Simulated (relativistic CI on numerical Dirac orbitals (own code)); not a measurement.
# Fl⁸⁷⁺: q coefficients and field-shift factors

Computed by Dirac-Coulomb-Breit CI, KLI orbitals optimised for each configuration, derivatives by finite differences, unscaled Slater integrals, QED left out (own radial code, finite nucleus).

CI space (outside the closed core [Ne]): 3s2.3p6.3d9, 3s2.3p5.3d10, 3s.3p6.3d10, 3s2.3p6.3d8.4s, 3s2.3p6.3d8.4p, 3s2.3p6.3d8.4d, 3s2.3p4.3d10.4s, 3s2.3p5.3d9.4s. Levels of other configurations are missing.

With x = (α/α₀)² − 1 an excitation energy changes as ω = ω₀ + qx; K = 2q/ω₀ is the relative enhancement. Terms are leading LS components, so labels can repeat. The field-shift factor is F = δν/δ⟨r²⟩ for the transition from the lowest level.

Lowest level 3s2.3p6.3d9 2D_5/2.

| Level | ω₀ (cm⁻¹) | q (cm⁻¹) | F (GHz/fm²) |
| --- | --- | --- | --- |
| 3s2.3p6.3d9 2D_3/2 | 4166896 | 4.366e+06 | 1390 |
| 3s2.3p5.3d10 2P°_3/2 | 9830672 | 5.007e+06 | 2660 |
| 3s2.3p6.3d8.4s 4F_9/2 | 33118917 | -1.943e+07 | 155000 |
| 3s2.3p6.3d8.4s 2F_7/2 | 33172491 | -1.939e+07 | 154000 |
| 3s2.3p6.3d8.4s 2D_5/2 | 33269974 | -1.939e+07 | 155000 |
| 3s2.3p6.3d8.4s 2D_3/2 | 33298989 | -1.937e+07 | 154000 |
| 3s2.3p6.3d8.4s 2S_1/2 | 33593517 | -1.934e+07 | 155000 |
| 3s2.3p5.3d10 2P°_1/2 | 34461916 | 5.04e+07 | -95700 |
| 3s2.3p6.3d8.4p 4D°_7/2 | 34824632 | -1.928e+07 | 41300 |
| 3s2.3p6.3d8.4p 2G°_9/2 | 34842366 | -1.928e+07 | 41100 |
| 3s2.3p6.3d8.4p 2P°_3/2 | 34971736 | -1.926e+07 | 41200 |
| 3s2.3p6.3d8.4p 2F°_5/2 | 34981539 | -1.926e+07 | 41200 |
| 3s2.3p6.3d8.4p 2P°_1/2 | 35301313 | -1.908e+07 | 41100 |
| 3s2.3p6.3d8.4s 4F_7/2 | 37291100 | -1.502e+07 | 156000 |
| 3s2.3p6.3d8.4s 4F_5/2 | 37309689 | -1.501e+07 | 156000 |
| 3s2.3p6.3d8.4s 4P_5/2 | 37433983 | -1.501e+07 | 156000 |
| 3s2.3p6.3d8.4s 4P_3/2 | 37450706 | -1.5e+07 | 156000 |
| 3s2.3p6.3d8.4s 2G_9/2 | 37476243 | -1.505e+07 | 156000 |
| 3s2.3p6.3d8.4s 2G_7/2 | 37495736 | -1.503e+07 | 156000 |
| 3s2.3p6.3d8.4s 4P_3/2 | 37525191 | -1.497e+07 | 156000 |
| 3s2.3p6.3d8.4s 2P_1/2 | 37559452 | -1.495e+07 | 156000 |
| 3s.3p6.3d10 2S_1/2 | 38472633 | 5.05e+07 | -412000 |
| 3s2.3p6.3d8.4p 4G°_7/2 | 38989691 | -1.49e+07 | 42500 |

At this charge energies of transitions that change n are usually good to better than 1 %, and those within a shell (Δn = 0) to a few per cent.

Question: Which transition from the lowest level has the largest |K|?

Answer: 3s2.3p5.3d10 2P°_1/2 at 34461916 cm⁻¹, K = 2.92.
